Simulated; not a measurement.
Valence configurations of the americium ion Am2+ (all share [Rn]). Calculated with a radial shooting solver on a logarithmic mesh with Libxc functionals: Dirac Kohn-Sham, LDA (Slater exchange, Perdew-Wang correlation), spin-unpolarised, spherical densities, finite nucleus; open shells are shared between the two j in proportion to 2j + 1; Fermi nuclear charge, rms radius 5.9048 fm. Order these by energy: 5f5 7s1 7p1; 5f5 6d1 7p1; 5f5 7s2; 5f4 7s1 7p2; 5f6 7s1; 5f6 7p1; 5f7; 5f5 6d2; 5f5 6d1 7s1; 5f6 6d1.

Answer. From the lowest, in eV above it: 5f7 0.000; 5f6 7s1 2.802; 5f6 6d1 3.834; 5f6 7p1 8.213; 5f5 7s2 9.348; 5f5 6d1 7s1 9.536; 5f5 6d2 10.052; 5f5 6d1 7p1 15.250; 5f5 7s1 7p1 15.295; 5f4 7s1 7p2 33.371. NIST lists [Rn] 5f7 as the ground configuration; this level of theory agrees among the configurations tried. The energies are those of spherical spin-averaged densities, not of single terms.

Cost: 10 timed runs behind this took 0.26 to 0.29 s of wall time each (median 0.28 s), on one thread (processor not recorded).
